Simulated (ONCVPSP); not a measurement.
# samarium (Sm): ONCV pseudisation with PBEsol, scalar-relativistic reference atom.

* Element: Sm (Z = 62)
* Generator: ONCVPSP 4.0.1
* Type: optimised norm-conserving Vanderbilt (ONCV)
* Functional: PBEsol
* Relativity: scalar-relativistic
* Frozen core: [Kr] 4d10
* Valence charge: 16
* Reference configuration: 4f6 5s2 5p6 6s2
* Partial waves: 5s+6s: rc 2.65 bohr, ncon 4, nbas 8, qcut 5.1 1/bohr, 2 projectors; 5p: rc 2.05 bohr, ncon 4, nbas 8, qcut 7.2 1/bohr, 1 projector; d scattering state at 0.27 Ha: rc 2.70 bohr, ncon 4, nbas 7, qcut 3.2 1/bohr, 2 projectors, debl 1.7 Ha; 4f: rc 1.30 bohr, ncon 5, nbas 10, qcut 14.3 1/bohr, 3 projectors, debl 2.9 Ha
* Local potential: polynomial inside 0.95 bohr (lpopt 5, dvloc0 1 Ha)
* Core correction: Teter function fitted to the true core (icmod 2), fcfact 0.7

In the d channel the program set the typed energies aside and used 0.050, 1.750 Ha.

All-electron outer shells of the reference configuration (PBEsol, scalar-relativistic, ld1.x):

```
shell  level (eV)  outermost node (bohr)  outermost maximum (bohr)
   5s      -43.30                   0.69                      1.27
   5p      -23.25                   0.74                      1.43
   6s       -3.60                   1.70                      3.66
   4f       -2.51                      –                      0.61
```

Question: Does the generator finish with these settings?

Answer: Yes, a potential is produced and its reference levels are reproduced.

Question: Estimate the cutoffs (Ha) at which the residual kinetic energy of the hardest occupied pseudo-wave falls to 1 and 0.1 mHa per electron.

Answer: 86 Ha and 97 Ha.

Question: What does a ghost test show?

Answer: Ghosts flagged at negative energy: s at -188.4 eV, p at -64.2 eV; GHOST(+) flagged for d at 11.8 eV. A true bound ghost makes a file unfit for plane-wave use.

Question: Which valence shell sets the plane-wave cutoff?

Answer: 4f: 86 Ha for 1 mHa per electron, against 15 Ha for 5p.

Tests left out (the all-electron energies of this program are off by 10 to 40 meV for near-neutral 4f atoms).

Run time: the ONCVPSP run behind this took 9.2 s of wall time on one thread (processor not recorded).
